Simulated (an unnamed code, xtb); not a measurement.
One start relaxed at several levels (xtb for GFN2-xTB, else the unnamed code in def2-TZVP; correlated levels with the program's default frozen cores; the unnamed code runs restricted): BH(CH3)2, start shape: T-shaped, trans C/H.

```xyz
10

B      0.2328    -0.1339     0.9319
H      0.5831     0.6087     1.7136
C     -0.2547    -1.1672    -0.1557
H     -0.4214    -0.6496    -1.1004
H      0.5049    -1.9368    -0.2927
H     -1.1850    -1.6302     0.1734
C      0.1495     1.0266    -0.1332
H      0.4478     1.9673     0.3294
H      0.8165     0.8044    -0.9663
H     -0.8734     1.1110    -0.5002
```
Charge 0, spin multiplicity 1.

MP2 started from a stationary point reached with PBE0-D3(BJ)/def2-TZVP. The start has about Cs symmetry, which a relaxation tends to keep; saddle points are then followed down their imaginary modes, and whether a run stops on one can hang on numerical noise. Bonds are judged by distance (1.2 times the sum of covalent radii, 1.32 for bridging hydrogen, 1.5 where pieces are held stiffly; atoms across a flat four-ring of two O, N, S or halogen bridges, and doubly bridged s-block atoms, are not joined).

| level | first stationary point | lowering from it (kcal/mol) | final structure | point group | B–C bonds (Å) | B–H bonds (Å) | C–H bonds (Å) | lowest mode (cm⁻¹) | rough cost (core-s, shared machine) |
|---|---|---|---|---|---|---|---|---|---|
| GFN2-xTB | minimum | 0.0 | same bonds, trigonal planar | C2 | 1.571 | 1.174 | 1.087 to 1.091 | 61 | - |
| PBE0-D3(BJ) | first-order saddle, 130i cm⁻¹ | 0.3 | same bonds, trigonal planar | C2 | 1.557 | 1.204 | 1.092 to 1.102 | 94 | 100 |
| MP2 | first-order saddle, 133i cm⁻¹ | 0.3 | same bonds, trigonal planar | C2 | [?] | [?] | [?] | [?] | 300 (from a pre-relaxed start) |

Estimate the withheld MP2 entries.


- MP2, B–C bonds (Å): 1.563
- MP2, B–H bonds (Å): 1.200
- MP2, C–H bonds (Å): 1.091 to 1.101
- MP2, lowest mode (cm⁻¹): 107
